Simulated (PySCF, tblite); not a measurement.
Isomers of C8H11 (doublet state), one GFN2-xTB conformer each. Single-point energies are computed at B3LYP/pcH-1 (PySCF, gas phase, no added dispersion term), electronic only. GFN2-xTB treats the open shell by occupation alone, and not every SCF solution was tested for stability.

Question: Rank them by B3LYP/pcH-1 energy, lowest first (kJ/mol).
A. `[CH2:1]=[C:2]([CH3:3])[C:4]12[CH2:5][C:6]([CH2:7]1)[CH2:8]2` (doublet state) with C1–C2–C4–C5 126°
B. `CC1(C=[C]C=C1C)C` [radical]
C. `[CH3:1][CH2:2][C:3]1=[CH:4][CH:5]=[CH:6][CH2:7][CH:8]1` (doublet state) with C1–C2–C3–C4 81°
D. `[CH2:1]=[CH:2][C@@:3]12[CH:4][CH2:5][CH2:6][C@@H:7]1[CH2:8]2` (doublet state) with C1–C2–C3–C4 -171°, C2–C3–C4–C5 157°, C3–C4–C5–C6 -17°, C4–C5–C6–C7 18°, C5–C6–C7–C8 54°
E. `[CH2:1]=[C:2]=[C:3]([CH3:4])[CH2:5]/[C:6]=[CH:7]\[CH3:8]` (doublet state) with C2–C3–C5–C6 -104°, C3–C5–C6–C7 19°
F. `[H]/[C:1]=[C:2](\[CH:3]=[CH2:4])[C:5](=[CH2:6])[CH2:7][CH3:8]` (doublet state) with C1–C2–C3–C4 149°, C1–C2–C5–C6 142°, C2–C5–C7–C8 -70°

Answer: C (0.0), D (163.1), B (175.8), F (247.4), E (265.9), A (333.3).

As drawn, the highest has a four-membered ring and a quaternary carbon, which the lowest lacks. Neighbours under 21 kJ/mol apart (C=C[C@@]12[CH]CC[C@@H]1C2 and CC1=C[C]=CC1(C)C; [H]/[C]=C(\C=C)C(=C)CC and C=C=C(C)C/[C]=C\C) can change places with a better method, another conformer or zero-point energy. GFN2-xTB itself gives, in the same order: 0.0, 118.4, 169.0, 304.8, 301.7, 273.6. Both levels put the same isomer lowest; measured from each level's own lowest isomer, the values differ by up to 59.7 kJ/mol (C=C(C)C12C[C](C1)C2: 273.6 against 333.3).

Question: What happens when harmonic zero-point energies from GFN2-xTB frequencies are added?

Answer: 
```tsv
SMILES	ZPE (kJ/mol)	electronic (kJ/mol)	with ZPE (kJ/mol)
CCC1=CC=CC[CH]1	425.2	0.0	0.0
C=C[C@@]12[CH]CC[C@@H]1C2	423.1	163.1	161.0
CC1=C[C]=CC1(C)C	423.5	175.8	174.2
[H]/[C]=C(\C=C)C(=C)CC	413.8	247.4	236.0
C=C=C(C)C/[C]=C\C	411.6	265.9	252.3
C=C(C)C12C[C](C1)C2	426.0	333.3	334.1
```

The zero-point energies span 14.4 kJ/mol. The order is unchanged.

Wall-clock times with 19 atoms in the input: PySCF (6 runs), 80 s to 1.7 min each. They ran on one thread of Arm Neoverse V1 or Arm Neoverse V2. The hosts were shared with other jobs, which can slow a run.
